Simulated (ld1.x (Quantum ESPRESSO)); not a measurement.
**PBEsol PAW dataset for Ir, fully relativistic all-electron reference.**

| Quantity | Value |
| --- | --- |
| Element | Ir (Z = 77) |
| Generator | ld1.x (Quantum ESPRESSO) 7.5 |
| Type | PAW |
| Functional | PBEsol |
| Relativity | fully relativistic |
| Frozen core | [Kr] 4d10 4f14 |
| Valence charge | 17 |
| Reference configuration | 5s2 5p6 5d7 6s1 6p0 (charge +1) |
| Partial waves | 5s (bound): rcut 1.25, rcutus 1.65 bohr; 6s (bound): rcut 1.25, rcutus 1.65 bohr; 5p (bound): rcut 1.65, rcutus 1.75 bohr; 6p (bound, empty): rcut 1.65, rcutus 1.75 bohr; 5d (bound): rcut 1.85, rcutus 2.10 bohr; 5d channel at 2.65 Ry: rcut 1.85, rcutus 2.10 bohr |
| Local potential | all-electron potential smoothed inside 1.25 bohr (lloc = -1) |
| Core correction | Bessel-smoothed model core inside 1.45 bohr |
| Augmentation charge | BG, radius 1.15 bohr |

Open shells are filled in proportion to 2j + 1 (rel_dist='average').

(1) Does this generation succeed?

Answers

(1) No. ld1.x (Quantum ESPRESSO) 7.5 stopped with "new_paw_hamiltonian: negative rho": the spherical valence density built from the smooth waves and the augmentation charge turned negative at some radius.

Timing: the calculation behind this lasted 1.4 s of wall time on one thread (processor not recorded).
